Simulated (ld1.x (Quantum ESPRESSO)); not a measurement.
**tin (Sn): RRKJ pseudisation with PBE, scalar-relativistic reference atom.**

```json
{
 "Element": "tin",
 "Generator": "ld1.x (Quantum ESPRESSO) 7.5",
 "Type": "norm-conserving RRKJ (Kleinman–Bylander form)",
 "Functional": "PBE",
 "Relativity": "scalar-relativistic",
 "Frozen core": "[Kr] 4d10",
 "Valence charge": "4",
 "Reference configuration": "5s2 5p1.5 (charge +0.5)",
 "Partial waves": "5s (bound): rc 2.15 bohr; 5d channel at -0.15 Ry: rc 1.95 bohr; 5p (bound): rc 2.50 bohr",
 "Local potential": "the p channel",
 "Core correction": "none",
 "rho0": "0.01"
}
```

Question: Does the generator finish with these settings?

Answer: No. ld1.x (Quantum ESPRESSO) 7.5 stopped with "compute_chi: n is too large": the Bessel-function wave could not be built (negative determinant in compute_phi), and the routine for χ then failed on it.

Run time: the calculation behind this lasted 0.09 s of wall time on one thread (processor not recorded).
